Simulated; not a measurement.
`CC[N](C)[InH2]` + `N=C=O` → `O=C=[N][InH2]` + ethylmethylamine at 600 K and 1 bar (ligand exchange at the In–N bond).

Calculated with an electronic-structure code (gas phase, PBE0-D4/def2-TZVP geometries, no zero-point term in ΔE). CCSD(T)/CBS adds triple-zeta CCSD(T) − MP2 to the extrapolated MP2 energy (def2 sets, frozen cores). This one scheme is used for every species. Elements past krypton have def2 core potentials. For In outer-core shells are correlated without core-valence functions, which leaves a few kJ/mol of doubt a bond. One conformer a species, not always the lowest.

| species | CCSD(T)/CBS energy (Eh) | H − E (kJ/mol) | S (J/(mol·K)) |
| --- | --- | --- | --- |
| `CC[N](C)[InH2]` | -364.66442 | 394.5 | 485.1 |
| `N=C=O` | -168.51995 | 83.3 | 274.5 |
| `O=C=[N][InH2]` | -358.93890 | 110.5 | 391.3 |
| `CCNC` | -174.26710 | 371.8 | 385.5 |

H − E and S are ideal-gas, rigid-rotor, harmonic terms from PBE0-D4/def2-TZVP, for one conformer and one mirror image of each species. 1 Eh = 2625.50 kJ/mol, R = 8.31446 J/(mol·K).

Problem. By hand: ΔE, ΔH, ΔS and ΔG.

Solution. ΔE = (-358.93890) + (-174.26710) − (-364.66442) − (-168.51995) = -0.02163 Eh = -56.8 kJ/mol. Δ(H − E) = 110.5 + 371.8 − 394.5 − 83.3 = 4.5, so ΔH = -52.3 kJ/mol. ΔS = 391.3 + 385.5 − 485.1 − 274.5 = 17.2 J/(mol·K). ΔG = -52.3 − 600 × (17.2)/1000 = -62.6 kJ/mol.

Problem. By hand: the equilibrium constant, and the temperature at which ΔG would vanish if ΔH and ΔS stayed fixed.

Solution. log₁₀ K = −ΔG/(RT ln 10) = 5.4. ΔH and −TΔS have one sign here, so there is no such temperature.

ΔH outweighs TΔS. A doubt of 5 kJ/mol in ΔE shifts log₁₀ K by 0.4 here. Other conformers and mirror images would add mixing entropy, several J/(mol·K) or more a flexible species. These are equilibria of isolated gas molecules and say nothing of rates. Largest T1 diagnostic: 0.018 (customary marks: 0.02 for closed shells, 0.045 for open ones).

Wall times of runs on species here (4 to 15 atoms): PBE0-D4/def2-TZVP relaxation (4 runs), 13 to 21 s each; PBE0-D4/def2-TZVP vibrational analysis (4 runs), 16 s to 3.1 min each. They ran on 2 to 8 threads of Arm Neoverse V2 or Intel Xeon 6975P-C (where recorded). Some hosts were shared, and the program was a development build.
